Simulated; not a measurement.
Task: Ac+, 88 electrons, occupied as [Rn] 7s2. All-electron calculation, Dirac Kohn-Sham, LDA (Slater exchange, Perdew-Wang correlation), spin-unpolarised, spherical densities, point nucleus. Program: a radial shooting solver on a logarithmic mesh with Libxc functionals.

Spin-orbit splittings of the eigenvalues, e(l+1/2) - e(l-1/2), with zeta = 2 splitting/(2l+1) and mean radii in bohr:

shell  occ.  splitting (eV)  zeta (eV)  <r> j=l-1/2  <r> j=l+1/2
2p        6            3248       2165      0.04834      0.05816
3p        6           741.6      494.4       0.1456       0.1633
3d       10           153.0      61.21       0.1411       0.1464
4p        6           190.2      126.8       0.3366       0.3727
4d       10               ?          ?       0.3712       0.3822
4f       14           8.880      2.537       0.3762       0.3817
5p        6           42.97      28.65       0.7473       0.8282
5d       10           6.205      2.482       0.9451       0.9749
6p        6           6.913      4.609        1.796        2.027
6d        0          0.4963     0.1985        3.040        3.163
7p        0          0.9110     0.6073        4.692        5.192

Estimate the 4d splitting.

Result: 35.25 eV (zeta = 14.10 eV).

Cost: the calculation behind this needed 0.2 s of wall time on one thread of AMD EPYC 7R43. The host was shared with other jobs, which can slow a run.
